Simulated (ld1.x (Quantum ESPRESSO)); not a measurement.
# Ac: PAW pseudisation with LDA (PZ), fully relativistic reference atom.

ld1.x (Quantum ESPRESSO) 7.5 was run on this input:

```
&input
   title='Ac', zed=89., rel=2, dft='PZ', iswitch=3,
   config='[Rn] 5f-2 6d1 7s2 7p0', rel_dist='average',
   nld=7, rlderiv=3.85, eminld=-8.0, emaxld=5.0, deld=0.04
 /
 &inputp
   pseudotype=3, lpaw=.true., tm=.true., lloc=-1, rcloc=2.30,
   nlcc=.true., new_core_ps=.true., rcore=1.40,
   which_augfun='BG', rmatch_augfun=1.40,
   file_pseudopw='Ac.UPF', file_wfcaegen='ae.wfc', file_wfcncgen='nc.wfc', file_beta='beta', file_chi='chi', file_wfcusgen='us.wfc'
 /
7
6S  1  0   2.00   0.00  2.05  2.70  0.0
7S  2  0   2.00   0.00  2.05  2.70  0.0
6P  2  1   6.00   0.00  2.65  3.55  0.0
7P  3  1   0.00   0.00  2.65  3.55  0.0
5D  3  2  10.00   0.00  1.25  1.50  0.0
6D  4  2   1.00   0.00  1.25  1.50  0.0
5F  4  3  -2.00  -0.15  2.40  2.90  0.0
 &test
   configts(1)='5d10 6s2 6p6 6d1 7s2 7p0'
 /
```

Command:

```bash
ld1.x < Ac.in > Ac.out
```

Output (shortened: banner, matrices, multipoles, cross overlaps and the repeated all-electron block are left out):

```
Program LD1 v.7.5

     !!!!!!!!!!!!!!!!!!! WARNING !!!!!!!!!!!!!!!!!!!!!!!
     Message from routine ld1_readin:
     US requires at least two energies per channel 5F
     !!!!!!!!!!!!!!!!!!!!!!!!!!!!!!!!!!!!!!!!!!!!!!!!!!!

     !!!!!!!!!!!!!!!!!!! WARNING !!!!!!!!!!!!!!!!!!!!!!!
     Message from routine ld1_readin:
     US requires at least two energies per channel 5F
     !!!!!!!!!!!!!!!!!!!!!!!!!!!!!!!!!!!!!!!!!!!!!!!!!!!
 classical turning point too close to mesh           7           0          -1
 classical turning point too close to mesh           7           1           1
 classical turning point too close to mesh           7           1          -2
     --------------------------- All-electron run ----------------------------

     Ac
     dirac relativistic calculation

     atomic number is 89.00
     dft =PZ   lsd =0 sic =0 latt =0  beta=0.20 tr2=1.0E-14
     Exchange-correlation= PZ
                           (   1   1   0   0   0   0   0)
     mesh =1289 r(mesh) = 100.62127 a.u. xmin = -7.00 dx = 0.01250
     1 Ry =  13.60569312 eV, c = 137.03599908

     n l j   nl                  e(Ry)          e(Ha)          e(eV)
     Spin orbit split results
     1 0 0.5 1S 1( 2.00)     -7850.4604     -3925.2302   -106810.9547
     2 0 0.5 2S 1( 2.00)     -1447.7764      -723.8882    -19698.0012
     2 1 0.5 2P 1( 2.00)     -1394.6308      -697.3154    -18974.9187
     2 1 1.5 2P 1( 4.00)     -1155.9032      -577.9516    -15726.8644
     3 0 0.5 3S 1( 2.00)      -360.9084      -180.4542     -4910.4085
     3 1 0.5 3P 1( 2.00)      -336.7830      -168.3915     -4582.1661
     3 1 1.5 3P 1( 4.00)      -282.2788      -141.1394     -3840.5981
     4 0 0.5 4S 1( 2.00)       -89.5837       -44.7918     -1218.8478
     4 1 0.5 4P 1( 2.00)       -78.8432       -39.4216     -1072.7165
     4 1 1.5 4P 1( 4.00)       -64.8616       -32.4308      -882.4874
     3 2 1.5 3D 1( 4.00)      -243.5744      -121.7872     -3313.9985
     3 2 2.5 3D 1( 6.00)      -232.3273      -116.1636     -3160.9739
     5 0 0.5 5S 1( 2.00)       -19.2291        -9.6146      -261.6256
     5 1 0.5 5P 1( 2.00)       -15.1795        -7.5898      -206.5278
     5 1 1.5 5P 1( 4.00)       -12.0215        -6.0108      -163.5611
     4 2 1.5 4D 1( 4.00)       -47.6084       -23.8042      -647.7452
     4 2 2.5 4D 1( 6.00)       -45.0173       -22.5087      -612.4920
     6 0 0.5 6S 1( 2.00)        -2.9821        -1.4910       -40.5735
     5 2 1.5 5D 1( 4.00)        -6.1310        -3.0655       -83.4166
     5 2 2.5 5D 1( 6.00)        -5.6750        -2.8375       -77.2125
     4 3 2.5 4F 1( 6.00)       -22.3834       -11.1917      -304.5418
     4 3 3.5 4F 1( 8.00)       -21.7307       -10.8654      -295.6617
     6 1 0.5 6P 1( 2.00)        -1.8576        -0.9288       -25.2740
     6 1 1.5 6P 1( 4.00)        -1.3585        -0.6792       -18.4832
     6 2 1.5 6D 1( 0.40)        -0.1918        -0.0959        -2.6100
     6 2 2.5 6D 1( 0.60)        -0.1637        -0.0819        -2.2279
     7 0 0.5 7S 1( 2.00)        -0.3005        -0.1503        -4.0890
     7 1 0.5 7P 1( 0.00)        -0.1216        -0.0608        -1.6542
     7 1 1.5 7P 1( 0.00)        -0.0831        -0.0415        -1.1300
     Averaged results
     1 0     1S 1( 2.00)     -7850.4604     -3925.2302   -106810.9547
     2 0     2S 1( 2.00)     -1447.7764      -723.8882    -19698.0012
     2 1     2P 1( 6.00)     -1235.4791      -617.7395    -16809.5492
     3 0     3S 1( 2.00)      -360.9084      -180.4542     -4910.4085
     3 1     3P 1( 6.00)      -300.4468      -150.2234     -4087.7874
     4 0     4S 1( 2.00)       -89.5837       -44.7918     -1218.8478
     4 1     4P 1( 6.00)       -69.5222       -34.7611      -945.8971
     3 2     3D 1(10.00)      -236.8261      -118.4131     -3222.1837
     5 0     5S 1( 2.00)       -19.2291        -9.6146      -261.6256
     5 1     5P 1( 6.00)       -13.0742        -6.5371      -177.8833
     4 2     4D 1(10.00)       -46.0538       -23.0269      -626.5933
     6 0     6S 1( 2.00)        -2.9821        -1.4910       -40.5735
     5 2     5D 1(10.00)        -5.8574        -2.9287       -79.6941
     4 3     4F 1(14.00)       -22.0105       -11.0052      -299.4675
     6 1     6P 1( 6.00)        -1.5249        -0.7624       -20.7468
     6 2     6D 1( 1.00)        -0.1750        -0.0875        -2.3807
     7 0     7S 1( 2.00)        -0.3005        -0.1503        -4.0890
     7 1     7P 1( 0.00)        -0.0959        -0.0479        -1.3047

     final scf error:  8.2E-15 reached in  32 iterations

     Etot =  -51545.831627 Ry,  -25772.915813 Ha, -701316.766886 eV

     Ekin =   62154.501011 Ry,   31077.250505 Ha,  845655.066963 eV
     Encl = -132200.041526 Ry,  -66100.020763 Ha,-1798673.195847 eV
     Eh   =   19374.270517 Ry,    9687.135258 Ha,  263600.379130 eV
     Exc  =    -874.561628 Ry,    -437.280814 Ha,  -11899.017132 eV

     normalization and overlap integrals

     s(1S/1S) =  1.000000  <r> =   0.0143  <r2> =    0.0003  r(max) =   0.0086
     s(2S/2S) =  1.000000  <r> =   0.0594  <r2> =    0.0043  r(max) =   0.0510
     s(2P/2P) =  1.000000  <r> =   0.0483  <r2> =    0.0030  r(max) =   0.0373
     s(2P/2P) =  1.000000  <r> =   0.0582  <r2> =    0.0041  r(max) =   0.0456
     s(3S/3S) =  1.000000  <r> =   0.1547  <r2> =    0.0275  r(max) =   0.1439
     s(3P/3P) =  1.000000  <r> =   0.1456  <r2> =    0.0248  r(max) =   0.1335
     s(3P/3P) =  1.000000  <r> =   0.1633  <r2> =    0.0310  r(max) =   0.1513
     s(4S/4S) =  1.000000  <r> =   0.3377  <r2> =    0.1289  r(max) =   0.3203
     s(4P/4P) =  1.000000  <r> =   0.3366  <r2> =    0.1291  r(max) =   0.3163
     s(4P/4P) =  1.000000  <r> =   0.3727  <r2> =    0.1578  r(max) =   0.3495
     s(3D/3D) =  1.000000  <r> =   0.1411  <r2> =    0.0234  r(max) =   0.1164
     s(3D/3D) =  1.000000  <r> =   0.1464  <r2> =    0.0250  r(max) =   0.1208
     s(5S/5S) =  1.000000  <r> =   0.7143  <r2> =    0.5708  r(max) =   0.6780
     s(5P/5P) =  1.000000  <r> =   0.7474  <r2> =    0.6277  r(max) =   0.6951
     s(5P/5P) =  1.000000  <r> =   0.8282  <r2> =    0.7704  r(max) =   0.7683
     s(4D/4D) =  1.000000  <r> =   0.3712  <r2> =    0.1589  r(max) =   0.3409
     s(4D/4D) =  1.000000  <r> =   0.3822  <r2> =    0.1682  r(max) =   0.3495
     s(6S/6S) =  1.000000  <r> =   1.6005  <r2> =    2.8629  r(max) =   1.4533
     s(5D/5D) =  1.000000  <r> =   0.9452  <r2> =    1.0165  r(max) =   0.8491
     s(5D/5D) =  1.000000  <r> =   0.9751  <r2> =    1.0819  r(max) =   0.8705
     s(4F/4F) =  1.000000  <r> =   0.3762  <r2> =    0.1666  r(max) =   0.3009
     s(4F/4F) =  1.000000  <r> =   0.3817  <r2> =    0.1715  r(max) =   0.3046
     s(6P/6P) =  1.000000  <r> =   1.8069  <r2> =    3.6744  r(max) =   1.6062
     s(6P/6P) =  1.000000  <r> =   2.0507  <r2> =    4.7428  r(max) =   1.7974
     s(6D/6D) =  1.000000  <r> =   3.4293  <r2> =   13.9829  r(max) =   2.6153
     s(6D/6D) =  1.000000  <r> =   3.6325  <r2> =   15.7284  r(max) =   2.7152
     s(7S/7S) =  1.000000  <r> =   4.3097  <r2> =   20.9461  r(max) =   3.7112
     s(7P/7P) =  1.000000  <r> =   5.6149  <r2> =   35.9090  r(max) =   4.7061
     s(7P/7P) =  1.000000  <r> =   6.4411  <r2> =   47.2944  r(max) =   5.3998

     ------------------------ End of All-electron run ------------------------

     --------------------- Generating PAW atomic setup --------------------

      Generating local potential from pseudized AE potential:
      Matching radius rcloc =   2.3000

      Local pseudo, rcloc= 2.308 Estimated cut-off energy=     4.69 Ry

      Computing core charge for nlcc:

       r > 1.42 : true rho core
      Core charge pseudized with two Bessel functions
      Integrated core pseudo-charge :   6.76

     Fully relativistic calculation: |psi|^2

     Wfc 6S LC norm =  0.99975574 SC norm =  0.00024425 missing  0.00000001
     Speed at rcutus      0.380 a.u.,  v/c =  0.002773,  (v/c)^2 = -0.00000769

     Wfc 7S LC norm =  0.99996723 SC norm =  0.00003134 missing  0.00000144
     Speed at rcutus      0.428 a.u.,  v/c =  0.003125,  (v/c)^2 =  0.00000976

     Wfc 6P LC norm =  0.99980874 SC norm =  0.00019124 missing  0.00000002
     Speed at rcutus      0.178 a.u.,  v/c =  0.001298,  (v/c)^2 = -0.00000168

     Wfc 6P LC norm =  0.99985066 SC norm =  0.00014918 missing  0.00000016
     Speed at rcutus      0.203 a.u.,  v/c =  0.001482,  (v/c)^2 = -0.00000220

     Wfc 7P LC norm =  0.99998172 SC norm =  0.00001809 missing  0.00000019
     Speed at rcutus      0.310 a.u.,  v/c =  0.002261,  (v/c)^2 =  0.00000511

     Wfc 7P LC norm =  0.99998603 SC norm =  0.00001215 missing  0.00000182
     Speed at rcutus      0.227 a.u.,  v/c =  0.001656,  (v/c)^2 =  0.00000274

     Wfc 5D LC norm =  0.99938741 SC norm =  0.00061259 missing  0.00000000
     Speed at rcutus      0.246 a.u.,  v/c =  0.001794,  (v/c)^2 = -0.00000322

     Wfc 5D LC norm =  0.99942046 SC norm =  0.00057954 missing  0.00000000
     Speed at rcutus      0.248 a.u.,  v/c =  0.001808,  (v/c)^2 =  0.00000327

     Wfc 6D LC norm =  0.99994702 SC norm =  0.00005295 missing  0.00000003
     Speed at rcutus      0.685 a.u.,  v/c =  0.004996,  (v/c)^2 =  0.00002496

     Wfc 6D LC norm =  0.99995302 SC norm =  0.00004437 missing  0.00000261
     Speed at rcutus      0.575 a.u.,  v/c =  0.004197,  (v/c)^2 =  0.00001762
      Wfc-us  6S rcutus= 2.681  Estimated cut-off energy=     7.86 Ry
      Wfc-us  7S rcutus= 2.681  Estimated cut-off energy=    15.87 Ry
      Wfc-us  6P rcutus= 3.530  Estimated cut-off energy=     7.20 Ry
      Wfc-us  6P rcutus= 3.530  Estimated cut-off energy=     7.01 Ry
      Wfc-us  7P rcutus= 3.530  Estimated cut-off energy=    13.45 Ry
      Wfc-us  7P rcutus= 3.530  Estimated cut-off energy=    13.09 Ry
      Wfc-us  5D rcutus= 1.509  Estimated cut-off energy=    54.02 Ry
      Wfc-us  5D rcutus= 1.509  Estimated cut-off energy=    53.75 Ry
      Wfc-us  6D rcutus= 1.509  Estimated cut-off energy=    94.40 Ry
      Wfc-us  6D rcutus= 1.509  Estimated cut-off energy=    93.41 Ry
      Wfc-us  5F rcutus= 2.890  Estimated cut-off energy=    18.13 Ry
      Wfc-us  5F rcutus= 2.890  Estimated cut-off energy=    18.00 Ry

     Required augmentation: BG   radius:    1.400000
     Message from routine us2paw:
     WARNING: using Bloechl style augmentation functions is not a good idea, as analytical overlap are not implemented in pwscf: use BESSEL or GAUSS instead.
     Message from routine us2paw:
     WARNING: using Bloechl style augmentation functions is not a good idea, as analytical overlap are not implemented in pwscf: use BESSEL or GAUSS instead.
     Message from routine us2paw:
     WARNING: using Bloechl style augmentation functions is not a good idea, as analytical overlap are not implemented in pwscf: use BESSEL or GAUSS instead.
     Message from routine us2paw:
     WARNING: using Bloechl style augmentation functions is not a good idea, as analytical overlap are not implemented in pwscf: use BESSEL or GAUSS instead.
     [... 1 repeated lines left out ...]
     WARNING: using Bloechl style augmentation functions is not a good idea, as analytical overlap are not implemented in pwscf: use BESSEL or GAUSS instead.
     [... 1 repeated lines left out ...]
     WARNING: using Bloechl style augmentation functions is not a good idea, as analytical overlap are not implemented in pwscf: use BESSEL or GAUSS instead.
     [... 1 repeated lines left out ...]
     WARNING: using Bloechl style augmentation functions is not a good idea, as analytical overlap are not implemented in pwscf: use BESSEL or GAUSS instead.
     [... 1 repeated lines left out ...]
     WARNING: using Bloechl style augmentation functions is not a good idea, as analytical overlap are not implemented in pwscf: use BESSEL or GAUSS instead.
     [... 1 repeated lines left out ...]
     WARNING: using Bloechl style augmentation functions is not a good idea, as analytical overlap are not implemented in pwscf: use BESSEL or GAUSS instead.
     [... 1 repeated lines left out ...]
     WARNING: using Bloechl style augmentation functions is not a good idea, as analytical overlap are not implemented in pwscf: use BESSEL or GAUSS instead.
     [... 1 repeated lines left out ...]
     WARNING: using Bloechl style augmentation functions is not a good idea, as analytical overlap are not implemented in pwscf: use BESSEL or GAUSS instead.
     [... 1 repeated lines left out ...]
     WARNING: using Bloechl style augmentation functions is not a good idea, as analytical overlap are not implemented in pwscf: use BESSEL or GAUSS instead.
     [... 1 repeated lines left out ...]
     WARNING: using Bloechl style augmentation functions is not a good idea, as analytical overlap are not implemented in pwscf: use BESSEL or GAUSS instead.
     [... 1 repeated lines left out ...]
     WARNING: using Bloechl style augmentation functions is not a good idea, as analytical overlap are not implemented in pwscf: use BESSEL or GAUSS instead.
     [... 1 repeated lines left out ...]
     WARNING: using Bloechl style augmentation functions is not a good idea, as analytical overlap are not implemented in pwscf: use BESSEL or GAUSS instead.
     [... 1 repeated lines left out ...]
     WARNING: using Bloechl style augmentation functions is not a good idea, as analytical overlap are not implemented in pwscf: use BESSEL or GAUSS instead.
     [... 1 repeated lines left out ...]
     WARNING: using Bloechl style augmentation functions is not a good idea, as analytical overlap are not implemented in pwscf: use BESSEL or GAUSS instead.
     [... 1 repeated lines left out ...]
     WARNING: using Bloechl style augmentation functions is not a good idea, as analytical overlap are not implemented in pwscf: use BESSEL or GAUSS instead.
     [... 1 repeated lines left out ...]
     WARNING: using Bloechl style augmentation functions is not a good idea, as analytical overlap are not implemented in pwscf: use BESSEL or GAUSS instead.
     [... 1 repeated lines left out ...]
     WARNING: using Bloechl style augmentation functions is not a good idea, as analytical overlap are not implemented in pwscf: use BESSEL or GAUSS instead.
     [... 1 repeated lines left out ...]
     WARNING: using Bloechl style augmentation functions is not a good idea, as analytical overlap are not implemented in pwscf: use BESSEL or GAUSS instead.
     [... 1 repeated lines left out ...]
     WARNING: using Bloechl style augmentation functions is not a good idea, as analytical overlap are not implemented in pwscf: use BESSEL or GAUSS instead.
     [... 1 repeated lines left out ...]
     WARNING: using Bloechl style augmentation functions is not a good idea, as analytical overlap are not implemented in pwscf: use BESSEL or GAUSS instead.
     [... 1 repeated lines left out ...]
     WARNING: using Bloechl style augmentation functions is not a good idea, as analytical overlap are not implemented in pwscf: use BESSEL or GAUSS instead.
     [... 1 repeated lines left out ...]
     WARNING: using Bloechl style augmentation functions is not a good idea, as analytical overlap are not implemented in pwscf: use BESSEL or GAUSS instead.
     [... 1 repeated lines left out ...]
     WARNING: using Bloechl style augmentation functions is not a good idea, as analytical overlap are not implemented in pwscf: use BESSEL or GAUSS instead.
     [... 1 repeated lines left out ...]
     WARNING: using Bloechl style augmentation functions is not a good idea, as analytical overlap are not implemented in pwscf: use BESSEL or GAUSS instead.
     [... 1 repeated lines left out ...]
     WARNING: using Bloechl style augmentation functions is not a good idea, as analytical overlap are not implemented in pwscf: use BESSEL or GAUSS instead.
     [... 1 repeated lines left out ...]
     WARNING: using Bloechl style augmentation functions is not a good idea, as analytical overlap are not implemented in pwscf: use BESSEL or GAUSS instead.
     Gaussians generated with zeta:    16.868622

     Estimated PAW energy =-1152.067264 Ryd

     ------------------- End of pseudopotential generation -------------------

 classical turning point too close to mesh           7           0          -1
 classical turning point too close to mesh           7           1           1
 classical turning point too close to mesh           7           1          -2
     Computing logarithmic derivative in   3.82911
     Computing logarithmic derivative in   3.82911
     Computing the partial wave expansion
     R is outside the sphere for l=    0 j= 0.50
     R is outside the sphere for l=    0 j= 0.50
     R is outside the sphere for l=    1 j= 0.50
     R is outside the sphere for l=    1 j= 0.50
     R is outside the sphere for l=    1 j= 1.50
     R is outside the sphere for l=    1 j= 1.50
     R is outside the sphere for l=    2 j= 1.50
     R is outside the sphere for l=    2 j= 1.50
     R is outside the sphere for l=    2 j= 2.50
     R is outside the sphere for l=    2 j= 2.50
     R is outside the sphere for l=    3 j= 2.50
     R is outside the sphere for l=    3 j= 3.50

     ---------------------- Testing the pseudopotential ----------------------

     Ac
     dirac relativistic calculation

     atomic number is 89.00   valence charge is 21.00
     dft = SLA  PZ   NOGX NOGC   lsd =0 sic =0 latt =0  beta=0.20 tr2=1.0E-14
     mesh =1289 r(mesh) = 100.62127 xmin = -7.00 dx = 0.01250

     n l  j  nl             e AE (Ry)       e PS (Ry)    De AE-PS (Ry)
     3 2 1.5 5D   1( 4.00)       -6.13100       -6.13100       -0.00000
     3 2 2.5 5D   1( 6.00)       -5.67501       -5.67501       -0.00000
     1 0 0.5 6S   1( 2.00)       -2.98210       -2.98210        0.00000
     2 1 0.5 6P   1( 2.00)       -1.85761       -1.85761        0.00000
     2 1 1.5 6P   1( 4.00)       -1.35849       -1.35849        0.00000
     4 2 1.5 6D   1( 0.40)       -0.19183       -0.19182       -0.00001
     4 2 2.5 6D   1( 0.60)       -0.16375       -0.16375        0.00000
     2 0 0.5 7S   1( 2.00)       -0.30053       -0.30053        0.00000
     3 1 0.5 7P   1( 0.00)       -0.12158       -0.12158       -0.00000
     3 1 1.5 7P   1( 0.00)       -0.08305       -0.08306        0.00000

     eps = 7.3E-15  iter = 11

     Etot =  -51545.831627 Ry,  -25772.915813 Ha, -701316.766886 eV
     Etotps = -1152.067258 Ry,    -576.033629 Ha,  -15674.673563 eV

     Ekin =     587.029430 Ry,     293.514715 Ha,    7986.942279 eV
     Encl =   -1115.366536 Ry,    -557.683268 Ha,  -15175.334803 eV
     Ehrt =     250.831481 Ry,     125.415740 Ha,    3412.736154 eV
     Ecxc =    -874.561633 Ry,    -437.280816 Ha,  -11899.017193 eV
     (Ecc =     -11.319491 Ry,      -5.659745 Ha,    -154.009515 eV)

     ---------------------- End of pseudopotential test ----------------------
```

Generation and configuration tests took about 2.2 s on one core of a shared server CPU.

Transferability test of the new file with ld1.x, input:

```
&input
   title='Ac', zed=89., rel=2, dft='PZ', iswitch=2,
   config='[Rn] 5f-2 6d1 7s2 7p0', rel_dist='average'
 /
 &test
   file_pseudo='Ac.UPF', nconf=8,
   configts(1)='5d10 6s2 6p6 6d1 7s2 7p0',
   configts(2)='5d10 6s2 6p6 6d1 7s1 7p0',
   configts(3)='5d10 6s2 6p6 6d1 7s0 7p0',
   configts(4)='5d10 6s2 6p6 6d0 7s0 7p0',
   configts(5)='5d10 6s2 6p6 6d1.5 7s1.5 7p0',
   configts(6)='5d10 6s2 6p6 6d2 7s1 7p0',
   configts(7)='5d10 6s2 6p6 6d1 7s0 7p2',
   configts(8)='5d10 6s2 6p6 6d2 7s0 7p0'
 /
```

```bash
ld1.x < Ac.test.in > Ac.test.out
```

Pseudopotential blocks of its output, shortened (energy terms left out):

```
     ---------------------- Testing the pseudopotential ----------------------

     n l  j  nl             e AE (Ry)       e PS (Ry)    De AE-PS (Ry)
     3 2 1.5 5D   1( 4.00)       -6.13100       -6.13100       -0.00000
     3 2 2.5 5D   1( 6.00)       -5.67501       -5.67501       -0.00000
     1 0 0.5 6S   1( 2.00)       -2.98210       -2.98210        0.00000
     2 1 0.5 6P   1( 2.00)       -1.85761       -1.85761        0.00000
     2 1 1.5 6P   1( 4.00)       -1.35849       -1.35849        0.00000
     4 2 1.5 6D   1( 0.40)       -0.19183       -0.19182       -0.00001
     4 2 2.5 6D   1( 0.60)       -0.16375       -0.16375        0.00000
     2 0 0.5 7S   1( 2.00)       -0.30053       -0.30053        0.00000
     3 1 0.5 7P   1( 0.00)       -0.12158       -0.12158       -0.00000
     3 1 1.5 7P   1( 0.00)       -0.08305       -0.08306        0.00000

     eps = 7.2E-15  iter = 11

     Etot =  -51545.831627 Ry,  -25772.915813 Ha, -701316.766886 eV
     Etotps = -1152.067258 Ry,    -576.033629 Ha,  -15674.673563 eV

     ---------------------- End of pseudopotential test ----------------------
```

The test run then stopped with an error in new_paw_hamiltonian: “negative rho”.
